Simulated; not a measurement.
Values are calculated unless marked as measured or tabulated.
Charge is removed step by step from the 5d level of the dubnium ion Db+, starting from [Rn] 5f14 6d2 7s2. Level of theory: scalar-relativistic Kohn-Sham, BLYP, spin-unpolarised, spherical densities, finite nucleus; Fermi nuclear charge, rms radius 5.96 fm (estimated from 0.836 A^(1/3) + 0.57 fm) (a radial shooting solver on a logarithmic mesh with Libxc functionals).

removed (e),E - E(0) (eV),eigenvalue (eV),E minus straight line (eV)
0,0.000,-189.75,0.000
0.1,19.031,-191.59,-0.860
0.2,38.248,-193.46,-1.535
0.3,57.652,-195.35,-2.021
0.4,77.247,-197.26,-2.318
0.5,97.033,-199.19,-2.423
0.6,117.01,-201.14,-2.334
0.7,137.19,-203.11,-2.049
0.8,157.56,-205.10,-1.566
0.9,178.14,-207.10,-0.884
1,198.91,-209.13,0.000

Removing the whole electron costs 198.91 eV by Delta-SCF, against 189.75 eV from minus the eigenvalue at the starting occupation. Slater's transition state (half an electron removed) gives 199.19 eV. Integrating minus the eigenvalue over the occupation (Janak's theorem) gives 199.27 eV. In this scalar-relativistic scheme the density is built from large components alone, so the theorem holds only approximately. The mean slope of the eigenvalue, de/dn, is 19.4 eV per electron.

Timing: 11 timed runs behind this took 0.2 to 0.23 s of wall time each (median 0.21 s), on one thread (processor not recorded).
